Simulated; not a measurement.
Mulliken charges of C2H3BFN, SMILES `F/C=C1/BN1` from ωB97M-V/def2-TZVPP (PBE0-D4/def2-TZVP geometry).

```
atom   x (Å)   y (Å)   z (Å)  charge (e)
  F1  -0.561   0.504   2.172      -0.223
  C2   0.157   0.894   1.091       0.008
  C3   0.151   0.191  -0.020       0.101
  B4   0.360  -0.365  -1.407      -0.091
  N5  -0.445  -0.992  -0.500      -0.154
  H6   0.709   1.809   1.246       0.099
  H7   0.791  -0.410  -2.504       0.104
  H8  -1.069  -1.689  -0.135       0.157
```

Task: By hand: the dipole of these point charges (1 e Å = 4.8032 D).

Result: Σ q r = (0.162, -0.029, -0.431) e Å, of length 0.461 e Å = 2.21 D.

Task: How does the dipole of the full density compare? (Estimate.)

Result: Computed: (-0.025, -0.253, -0.347) e Å, 2.07 D; the point charges give 1.07 times that, at 40° from its direction.

Point charges leave out the atoms' own dipoles, such as those of lone pairs, and Mulliken's split depends on the basis, so the two needn't agree.

Wall times of runs on this molecule (8 atoms): PBE0-D4/def2-TZVPP single point, 2.2 s; PBE0-D4/def2-TZVP vibrational analysis, 95 s. They ran on 2 threads of Intel Xeon Platinum 8488C. The hosts were shared, so the times are rough. The program was a development build.
